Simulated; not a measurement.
Gas-phase electronic energies from the program, PBE0-D4/def2-TZVP geometries. CBS: MP2 limit from def2 TZ/QZ plus the TZ coupled-cluster correction, frozen cores. This one scheme is used for every species. Functionals use def2-TZVPP. Each species was taken in one conformer, which may not be the lowest.

Reaction (formal exchange of groups at a C–C bond): `[SiH3]CC1=CB1` + `BC` → `CBC1=CB1` + `C[SiH3]`

```csv
level,ΔE (kcal/mol)
PBE-D4,-20.0
r2SCAN-D4,-20.4
PBE0-D4,-18.9
r2SCANh-D4,-19.9
BLYP,-20.9
CCSD/def2-SVP,-16.9
SCS-MP2/def2-TZVPP,-17.0
SCS-MP2/def2-QZVPP,-17.2
```

Question: What does CCSD(T)/CBS give? (An estimate is asked.)

Answer: The calculation gave: -18.1 kcal/mol. The listed levels differ from it by -1.9, -2.3, -0.8, -1.8, -2.8, 1.2, 1.1, 0.9 kcal/mol.

Question: What do rigid-rotor, harmonic-oscillator terms from PBE0-D4/def2-TZVP frequencies (298.15 K, 1 bar) make of the CCSD(T)/CBS value? (An estimate is asked.)

Answer: Computed: ΔZPE = +0.8 kcal/mol, ΔH = -17.3 kcal/mol, ΔS = -1 J/(mol·K), ΔG = -17.2 kcal/mol.

Largest T1 diagnostic among the species: 0.012.

Leaving LDA and LC-ωPBE aside and taking each functional with its dispersion term where it has one, the values, not all of them listed here, spread over 3.1 kcal/mol, from B97M-V to ωB97X-V. From BLYP to BHLYP (50 % exact exchange), in def2-TZVPP and without D4, ΔE moves by +2.3 kcal/mol. At CCSD(T), def2-SVP lies +1.0 kcal/mol from the extrapolated value and def2-TZVPP +0.2 kcal/mol.

CCSD(T)/CBS has its own doubt, a few kJ/mol and more with outer-core shells, so smaller differences from it don't rank the levels.

Wall-clock times of runs on species here (7 to 12 atoms): PBE-D4/def2-TZVPP single point (4 runs), 0.75 to 3 s each on 2 to 4 threads; r2SCANh-D4/def2-TZVPP single point (4 runs), 1.2 to 5.5 s each on 2 to 4 threads; CCSD(T)/def2-QZVPP single point, 6.5 s on one NVIDIA H100 GPU, with 2 threads; PBE0-D4/def2-TZVP vibrational analysis (4 runs), 18 s to 2.8 min each on 2 to 4 threads. They ran on AMD EPYC 7B13 or Arm Neoverse V2 (where recorded). Some hosts and some GPUs were shared with other jobs. The program was a development build.
